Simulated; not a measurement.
Coupled-cluster diagnostics for MgMeEt (C3H8Mg).

Geometry of the singlet (PBE-D4/def2-SVP):

```xyz
12

Mg   -0.2298   -0.2534    0.8281
C    -1.5809   -1.3095    2.0592
H    -1.6176   -2.3921    1.8070
H    -2.6199   -0.9233    1.9682
H    -1.3054   -1.2395    3.1342
C     1.1192    0.8026   -0.4354
C     0.7983    0.7714   -1.9417
H     2.1442    0.4005   -0.2604
H     1.1699    1.8592   -0.0830
H     1.5348    1.3383   -2.5567
H     0.7854   -0.2631   -2.3491
H    -0.1981    1.2089   -2.1702
```

Correlated methods freeze 4 core orbitals; core or outer-core shells of Mg are correlated, in sets that lack core-valence functions.

(1) Estimate the CCSD(T) correlation energy, the shares of MP2 and (T), T1 and the reference's ⟨S²⟩ for: charge 0, singlet, own geometry in def2-TZVPP; and the rough time on 4 threads of Intel Xeon on a shared host.

Answers

(1) 
```json
{"state": "charge 0, singlet, own geometry", "basis": "def2-TZVPP", "correlation (eV)": "-22.416", "MP2 share (%)": "91.0", "(T) share (%)": "3.1", "T1": "0.009", "⟨S²⟩ (pure)": "0.00 (0.00)", "wall time": "5.6 min"}
```
Customary marks for T1 are 0.02 (closed shells), 0.045 (open shells) and about 0.05 (3d metals). T1 stays under 0.02 throughout.
